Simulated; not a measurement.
The numbers below are computed, except where a source is named.
Pb, 82 electrons, occupied as [Xe] 4f14 5d9.75 6s2 6p2 5f0.25 (fractional occupations, a model configuration).

Code: a radial shooting solver on a logarithmic mesh with Libxc functionals. Model: Dirac Kohn-Sham, LDA (Slater exchange, Perdew-Wang correlation), spin-unpolarised, spherical densities, finite nucleus; open shells fill j = l - 1/2 first; Fermi nuclear charge, rms radius 5.5012 fm.

Energy parts (eV):
| part | energy |
|---|---|
| total | -569024.53 |
| kinetic | 661472.50 |
| electron-nucleus | -1439690.76 |
| Hartree | 219498.74 |
| exchange-correlation | -10305.01 |

Orbitals (lengths in bohr, moments of r in powers of bohr):
| orbital | occ. | eigenvalue (eV) | <1/r> |
|---|---|---|---|
| 1s1/2 | 2 | -87850.50 | 101.2 |
| 2s1/2 | 2 | -15704.01 | 25.02 |
| 2p1/2 | 2 | -15092.96 | 25.00 |
| 2p3/2 | 4 | -12906.02 | 19.96 |
| 3s1/2 | 2 | -3770.514 | 9.176 |
| 3p1/2 | 2 | -3492.361 | 9.095 |
| 3p3/2 | 4 | -3004.536 | 7.776 |
| 3d3/2 | 4 | -2542.769 | 7.679 |
| 3d5/2 | 6 | -2438.854 | 7.385 |
| 4s1/2 | 2 | -854.2735 | 3.901 |
| 4p1/2 | 2 | -733.6009 | 3.794 |
| 4p3/2 | 4 | -613.9307 | 3.334 |
| 4d3/2 | 4 | -416.2167 | 3.139 |
| 4d5/2 | 6 | -393.8744 | 3.036 |
| 5s1/2 | 2 | -145.7818 | 1.624 |
| 4f5/2 | 6 | -137.6143 | 2.696 |
| 4f7/2 | 8 | -132.5779 | 2.657 |
| 5p1/2 | 2 | -104.3532 | 1.503 |
| 5p3/2 | 4 | -81.7238 | 1.332 |
| 5d3/2 | 4 | -24.5075 | 1.037 |
| 5d5/2 | 5.75 | -21.8798 | 0.9957 |
| 6s1/2 | 2 | -13.5614 | 0.5620 |
| 6p1/2 | 2 | -5.9766 | 0.4367 |
| 6p3/2 | 0 | -4.3708 | 0.3750 |
| 5f5/2 | 0.25 | -0.1829 | 0.02668 |
| 5f7/2 | 0 | -0.1829 | 0.02668 |

The highest occupied level is 5f5/2 at -0.183 eV. The configuration is held as typed, so some empty levels lie below it. The density falls to 0.001 e/bohr^3 at r = 4.51 bohr. The electron density at the nucleus is 2.725e+06 e/bohr^3. Summed over all electrons, <r^2> = 478.3 bohr^2, which gives a Langevin (diamagnetic) susceptibility term of -379 x 10^-6 cm^3/mol.

Time and hardware: the calculation behind this took 0.26 s on one thread of Intel Xeon Platinum 8375C. The host was shared with other jobs.
